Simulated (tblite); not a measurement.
H2B, charge +1, singlet, geometry from GFN2-xTB (a state made from the parent by changing its charge); GFN1-xTB run with tblite 0.6.0.

The tblite input:
```
$ tblite run mol.xyz --method gfn1 --charge 1 --spin 0 --etemp 2000 --json tblite.json --no-restart

# file mol.xyz
3

B      0.00000000     0.00000000     0.00000000
H     -0.00000000    -0.00000000    -1.17535462
H      0.00000000     0.00000000     1.17535462
```

Question: Write the output that tblite gives for this input, abridged.

Answer: 
```
xTB calculator
 | screened Coulomb repulsion
 | Coulomb electrostatics
 |  * isotropic Klopman-Ohno-Mataga-Nishimoto electrostatics
 |  * onsite third-order electrostatics
 | DFT-D3(BJ) dispersion correction

halogen bonding energy    0.0000000000000E+00 Eh
repulsion energy          2.6102978723817E-02 Eh
dispersion energy        -2.1684037847815E-04 Eh
number of electrons       4.0000000000000E+00 e
integral cutoff           2.1261634374110E+01 bohr

------------------------------------------------------------
  cycle        total energy    energy error   density error
------------------------------------------------------------
      1     -1.797441568771  -1.8233277E+00   3.4743517E-01
      2     -1.832587051178  -3.5145482E-02   1.0378707E-01
      3     -1.834013012439  -1.4259613E-03   3.7340120E-02
      4     -1.833999135576   1.3876862E-05   1.1615706E-02
      5     -1.834059069828  -5.9934252E-05   6.2281031E-04
      6     -1.834059242933  -1.7310478E-07   2.6261427E-06
------------------------------------------------------------

electronic energy        -1.8599453812784E+00 Eh
total energy             -1.8340592429330E+00 Eh

Post processing:
 | Mayer-Wiberg bond orders

[Info] JSON dump of results written to 'tblite.json'
```
